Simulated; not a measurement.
`FC[C@@]1(F)O[C@H]1F` + H–F → `FC1OC1(F)F` + `CF` at 500 K and 1 bar (substitution at a C–C bond).

Gas-phase electronic energies from the program, PBE0-D4/def2-TZVP geometries. CCSD(T)/CBS adds triple-zeta CCSD(T) − MP2 to the extrapolated MP2 energy (def2 sets, frozen cores). This one scheme is used for every species. Each species was taken in one conformer, which may not be the lowest.

```json
{"species": "`FC[C@@]1(F)O[C@H]1F`", "CCSD(T)/CBS energy (Eh)": "-490.45020", "H − E (kJ/mol)": "209.6", "S (J/(mol·K))": "396.0"}
{"species": "H–F", "CCSD(T)/CBS energy (Eh)": "-100.39570", "H − E (kJ/mol)": "39.4", "S (J/(mol·K))": "188.7"}
{"species": "`FC1OC1(F)F`", "CCSD(T)/CBS energy (Eh)": "-451.19430", "H − E (kJ/mol)": "125.1", "S (J/(mol·K))": "348.0"}
{"species": "`CF`", "CCSD(T)/CBS energy (Eh)": "-139.63461", "H − E (kJ/mol)": "122.2", "S (J/(mol·K))": "244.8"}
```

H − E and S are ideal-gas, rigid-rotor, harmonic terms from PBE0-D4/def2-TZVP, for one conformer and one mirror image of each species. 1 Eh = 2625.50 kJ/mol, R = 8.31446 J/(mol·K).

Question: By hand: ΔE, ΔH, ΔS and ΔG.

Answer: ΔE = (-451.19430) + (-139.63461) − (-490.45020) − (-100.39570) = 0.01699 Eh = 44.6 kJ/mol. Δ(H − E) = 125.1 + 122.2 − 209.6 − 39.4 = -1.7, so ΔH = 42.9 kJ/mol. ΔS = 348.0 + 244.8 − 396.0 − 188.7 = 8.1 J/(mol·K). ΔG = 42.9 − 500 × (8.1)/1000 = 38.9 kJ/mol.

Question: By hand: the equilibrium constant, and the temperature at which ΔG would vanish if ΔH and ΔS stayed fixed.

Answer: log₁₀ K = −ΔG/(RT ln 10) = -4.1. ΔG = 0 at ΔH/ΔS = 5296 K, far beyond where these terms or the molecules hold.

The number of gas molecules stays the same, so ΔS is small and ΔH decides. A doubt of 5 kJ/mol in ΔE shifts log₁₀ K by 0.5 here. Other conformers and mirror images would add mixing entropy, several J/(mol·K) or more a flexible species. These are equilibria of isolated gas molecules and say nothing of rates. Largest T1 diagnostic: 0.013 (customary marks: 0.02 for closed shells, 0.045 for open ones).

Wall times of runs on species here (2 to 10 atoms): PBE0-D4/def2-TZVP relaxation (4 runs), 0.76 to 58 s each; PBE0-D4/def2-TZVP vibrational analysis (4 runs), 1.2 s to 6.1 min each. They ran on 2 to 4 threads of Intel Xeon at 2.5 GHz (where recorded). Some hosts were shared, and the program was a development build.
